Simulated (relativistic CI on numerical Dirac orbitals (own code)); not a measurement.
**Forbidden lines of Og⁵⁹⁺**

Method of calculation: Dirac-Coulomb-Breit CI, separate exchange-only KLI orbitals for each configuration, QED by a radiative potential, unscaled Slater integrals (own radial code, finite nucleus).

CI space (outside the closed core [Ar] 3d10): 4s2 4p6 4d10 4f13, 4s2 4p6 4d9 4f14, 4s2 4p6 4d10 4f12 5s, 4s2 4p6 4d10 4f11 5s2, 4s2 4p5 4d10 4f14, 4s2 4p6 4d10 4f12 5p, 4s2 4p6 4d10 4f11 5s 5p, 4s2 4p6 4d9 4f13 5s, 4s2 4p6 4d9 4f12 5s2, 4s2 4p6 4d10 4f12 5d, 4s2 4p6 4d8 4f14 5s, 4s2 4p6 4d10 4f11 5s 5d, 4s2 4p6 4d10 4f11 5p2, 4s 4p6 4d10 4f14, 4s2 4p6 4d9 4f12 5s 5p, 4s2 4p6 4d9 4f13 5p, 4s2 4p6 4d10 4f12 5f, 4s2 4p6 4d8 4f14 5p, 4s2 4p6 4d10 4f11 5p 5d, 4s2 4p6 4d8 4f13 5s2, 4s2 4p6 4d10 4f12 6s, 4s2 4p6 4d10 4f12 5g, 4s2 4p6 4d9 4f12 5p2, 4s2 4p5 4d10 4f12 5s2, 4s2 4p6 4d8 4f14 5d, 4s2 4p6 4d9 4f13 5d, 4s2 4p6 4d10 4f11 5d2, 4s2 4p5 4d9 4f14 5s, 4s2 4p6 4d10 4f12 6p, 4s2 4p5 4d10 4f13 5s, 4s2 4p6 4d10 4f12 6d, 4s2 4p6 4d9 4f13 6s, 4s2 4p6 4d10 4f12 7s, 4p6 4d10 4f14 5s. Levels of other configurations are missing.

| λ vac (Å) | Lower | Upper | Type | A (s⁻¹) | E lower (10³ cm⁻¹) | E upper (10³ cm⁻¹) |
| --- | --- | --- | --- | --- | --- | --- |
| 18.044 | 4s2 4p6 4d10 4f12 5s 2I_11/2 [19] | 4s2 4p6 4d10 4f11 5s 5p 4D_7/2 [336] | E2 | 1.10e+08 | 4352.6 | 9894.7 |
| 18.139 | 4s2 4p6 4d10 4f12 5s 4P_3/2 [20] | 4s2 4p6 4d10 4f11 5s 5p 4D_7/2 [336] | E2 | 6.68e+07 | 4381.8 | 9894.7 |
| 18.243 | 4s2 4p6 4d10 4f12 5s 4H_7/2 [22] | 4s2 4p6 4d10 4f11 5s 5p 4G_5/2 [368] | E2 | 1.98e+08 | 4662.8 | 10144.3 |
| 18.425 | 4s2 4p6 4d10 4f12 5s 4H_9/2 [11] | 4s2 4p6 4d10 4f11 5s 5p 4F_7/2 [284] | E2 | 1.33e+08 | 4244.1 | 9671.5 |
| 18.461 | 4s2 4p6 4d10 4f12 5s 4H_7/2 [22] | 4s2 4p6 4d10 4f11 5s 5p 4F_3/2 [367] | E2 | 1.16e+08 | 4662.8 | 10079.7 |
| 18.688 | 4s2 4p6 4d10 4f12 5s 4F_3/2 [25] | 4s2 4p6 4d10 4f11 5s 5p 4F_3/2 [367] | E2 | 1.77e+08 | 4728.7 | 10079.7 |
| 18.691 | 4s2 4p6 4d10 4f12 5s 4F_7/2 [12] | 4s2 4p6 4d10 4f11 5s 5p 4P_3/2 [274] | E2 | 5.65e+07 | 4263.9 | 9614.2 |
| 18.740 | 4s2 4p6 4d10 4f12 5s 4F_5/2 [14] | 4s2 4p6 4d10 4f11 5s 5p 4P_3/2 [274] | E2 | 8.16e+07 | 4277.9 | 9614.2 |
| 18.758 | 4s2 4p6 4d10 4f12 5s 4F_5/2 [14] | 4s2 4p6 4d10 4f11 5s 5p 6G_5/2 [273] | E2 | 6.93e+07 | 4277.9 | 9609.1 |
| 18.789 | 4s2 4p6 4d10 4f12 5s 4H_7/2 [22] | 4s2 4p6 4d10 4f11 5s 5p 4I_9/2 [353] | E2 | 1.38e+08 | 4662.8 | 9985.0 |
| 18.811 | 4s2 4p6 4d10 4f12 5s 2F_7/2 [6] | 4s2 4p6 4d10 4f11 5s 5p 6P_3/2 [190] | E2 | 4.03e+07 | 3866.7 | 9182.7 |
| 18.905 | 4s2 4p6 4d10 4f12 5s 4H_11/2 [10] | 4s2 4p6 4d10 4f11 5s 5p 6K_11/2 [261] | E2 | 4.46e+07 | 4243.6 | 9533.2 |
| 18.907 | 4s2 4p6 4d10 4f12 5s 4H_9/2 [11] | 4s2 4p6 4d10 4f11 5s 5p 6K_11/2 [261] | E2 | 7.36e+07 | 4244.1 | 9533.2 |
| 18.973 | 4s2 4p6 4d10 4f12 5s 4H_13/2 [3] | 4s2 4p6 4d10 4f11 5s 5p 6I_13/2 [180] | E2 | 4.16e+07 | 3831.8 | 9102.3 |
| 19.048 | 4s2 4p6 4d10 4f12 5s 2H_11/2 [4] | 4s2 4p6 4d10 4f11 5s 5p 6I_13/2 [180] | E2 | 2.31e+07 | 3852.5 | 9102.3 |
| 192.80 | 4s2 4p6 4d10 4f12 5s 4H_13/2 [3] | 4s2 4p6 4d10 4f12 5s 2I_13/2 [18] | M1 | 3.32e+05 | 3831.8 | 4350.5 |
| 199.95 | 4s2 4p6 4d10 4f12 5s 2H_11/2 [4] | 4s2 4p6 4d10 4f12 5s 2I_11/2 [19] | M1 | 3.13e+05 | 3852.5 | 4352.6 |
| 221.85 | 4s2 4p6 4d10 4f12 5s 4F_5/2 [14] | 4s2 4p6 4d10 4f12 5s 4F_3/2 [25] | M1 | 1.60e+06 | 4277.9 | 4728.7 |
| 231.02 | 4s2 4p6 4d10 4f12 5s 4H_11/2 [10] | 4s2 4p6 4d10 4f12 5s 2H_9/2 [23] | M1 | 1.76e+06 | 4243.6 | 4676.4 |
| 233.57 | 4s2 4p6 4d10 4f12 5s 4F_9/2 [5] | 4s2 4p6 4d10 4f12 5s 2F_7/2 [15] | M1 | 7.82e+05 | 3853.2 | 4281.4 |
| 238.85 | 4s2 4p6 4d10 4f12 5s 4H_9/2 [11] | 4s2 4p6 4d10 4f12 5s 4H_7/2 [22] | M1 | 1.66e+06 | 4244.1 | 4662.8 |
| 240.00 | 4s2 4p6 4d10 4f12 5s 4F_9/2 [5] | 4s2 4p6 4d10 4f12 5s 2G_9/2 [13] | M1 | 6.27e+05 | 3853.2 | 4269.9 |
| 242.57 | 4s2 4p6 4d10 4f13 2F°_7/2 [1] | 4s2 4p6 4d10 4f13 2F°_5/2 [2] | M1 | 1.07e+06 | 0.0 | 412.3 |
| 242.87 | 4s2 4p6 4d10 4f12 5s 4H_13/2 [3] | 4s2 4p6 4d10 4f12 5s 4H_11/2 [10] | M1 | 1.57e+06 | 3831.8 | 4243.6 |
| 243.18 | 4s2 4p6 4d10 4f12 5s 2F_7/2 [6] | 4s2 4p6 4d10 4f12 5s 4F_5/2 [14] | M1 | 1.07e+06 | 3866.7 | 4277.9 |
| 245.33 | 4s2 4p6 4d10 4f12 5s 2D_5/2 [7] | 4s2 4p6 4d10 4f12 5s 4P_5/2 [16] | M1 | 8.75e+05 | 3931.3 | 4338.9 |
| 245.70 | 4s2 4p6 4d10 4f12 5s 2D_3/2 [8] | 4s2 4p6 4d10 4f12 5s 4F_3/2 [17] | M1 | 8.87e+05 | 3936.6 | 4343.6 |
| 250.19 | 4s2 4p6 4d10 4f11 5s2 4I°_15/2 [53] | 4s2 4p6 4d10 4f11 5s2 4I°_13/2 [59] | M1 | 1.89e+06 | 7790.3 | 8190.0 |
| 251.78 | 4s2 4p6 4d10 4f12 5s 2F_7/2 [6] | 4s2 4p6 4d10 4f12 5s 4F_7/2 [12] | M1 | 5.11e+05 | 3866.7 | 4263.9 |
| 255.34 | 4s2 4p6 4d10 4f12 5s 2H_11/2 [4] | 4s2 4p6 4d10 4f12 5s 4H_9/2 [11] | M1 | 1.38e+06 | 3852.5 | 4244.1 |

Terms are leading LS components. Brackets give the number of a level in order of energy, since labels repeat. The list gives strong lines, with weight on those to low levels, among the lowest 400 of 9997 levels, so that lines to higher ones, which can be the strongest, are missing. Levels whose partners in the same complex of configurations lie outside the list can be far off, and so can their lines. Rates are taken at the computed energies, electric ones in the length gauge.

At this charge energies of transitions that change n are usually good to better than 1 %, and those within a shell (Δn = 0) to a few per cent.

LS names give the leading component of a level, which can be under half, so a name can repeat, a term be missing and a line seem to break the LS rules.

Timing: the run behind this needed 17 s (wall time) on one thread (processor not recorded).
